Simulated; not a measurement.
Reactions of CH6BNSi, SMILES `CB1N[SiH2]1`.

Program: an electronic-structure code. Geometries: PBE0-D4/def2-TZVP. ΔE: electronic, gas phase. CBS: MP2 limit from def2 TZ/QZ plus the TZ coupled-cluster correction, frozen cores. This one scheme is used for every species. Functionals use def2-TZVPP. Triplets are unrestricted, without spin–orbit coupling. Elements past krypton have def2 core potentials. For Sn outer-core shells are correlated without core-valence functions, which leaves a few kJ/mol of doubt a bond. One conformer a species, not always the lowest.

```csv
reaction,CCSD(T)/CBS(def2) (eV)
`CB1N[SiH2]1` + `BCCB` → `BCCBC` + `B1N[SiH2]1`,0.14
`CB1N[SiH2]1` + `[CH3][SnH3]` → `C[CH2][SnH3]` + `B1N[SiH2]1`,0.62
`CB1N[SiH2]1` + silanol → `[SiH3]OB1N[SiH2]1` + CH₄,?
`CB1N[SiH2]1` + H₂ → `B1N[SiH2]1` + CH₄,-0.20
`CB1N[SiH2]1` → `NB1C[SiH2]1`,?
`CB1N[SiH2]1` + H–F → `FB1N[SiH2]1` + CH₄,-1.14
`CB1N[SiH2]1` + HCl → `ClB1N[SiH2]1` + CH₄,-0.80
`CB1N[SiH2]1` + H₂S → `SB1N[SiH2]1` + CH₄,-0.66
`CB1N[SiH2]1` + H₂O → `OB1N[SiH2]1` + CH₄,-0.97
`CB1N[SiH2]1` → `B1N[SiH2]1` + `[CH2]` (triplet),?
```

Q: Fill in the missing values. (Best estimate.)

A: Computed: `CB1N[SiH2]1` + silanol → `[SiH3]OB1N[SiH2]1` + CH₄: -1.13 eV; `CB1N[SiH2]1` → `NB1C[SiH2]1`: +0.66 eV; `CB1N[SiH2]1` → `B1N[SiH2]1` + `[CH2]` (triplet): +5.02 eV.

Largest T1 diagnostic: 0.014, for `B1N[SiH2]1`.

Wall times of runs on species here (2 to 15 atoms): PBE0-D4/def2-TZVPP single point (20 runs), 0.05 to 3.6 s each; PBE0-D4/def2-TZVP vibrational analysis (19 runs), 0.15 s to 3.6 min each. They ran on 2 to 4 threads of various AMD EPYC, Arm Neoverse and Intel Xeon processors (where recorded). Some hosts were shared with other jobs. The program was a development build.
